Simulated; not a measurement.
Coulomb parameter of the 5f shell of the mendelevium ion Md3+ in the model configuration [Rn] 5f11 6d1, as a second difference U = [E(n + 0.25) + E(n - 0.25) - 2 E(n)] / (0.25)^2 with all orbitals relaxed. "Bare": the charge of the atom changes with n. "Screened": the 6d shell takes up the change at fixed total charge, which measures U(5f,5f) + U(6d,6d) - 2 U(5f,6d). Method: Dirac Kohn-Sham, PBEsol, spin-unpolarised, spherical densities, finite nucleus; open shells are shared between the two j in proportion to 2j + 1; Fermi nuclear charge, rms radius 5.89 fm (estimated from 0.836 A^(1/3) + 0.57 fm); computed with a radial shooting solver on a logarithmic mesh with Libxc functionals.

case                  configuration  E - E(n) (eV)
start                 [Rn] 5f11 6d1          0.000
bare +0.25         [Rn] 5f11.25 6d1         -9.599
bare -0.25         [Rn] 5f10.75 6d1         10.628
screened +0.25  [Rn] 5f11.25 6d0.75         -3.689
screened -0.25  [Rn] 5f10.75 6d1.25          3.899

U(bare) = 16.450 eV, U(screened by 6d) = 3.347 eV.

Run times: 5 timed runs behind this needed 0.23 s of wall time each, on one thread (processor not recorded).
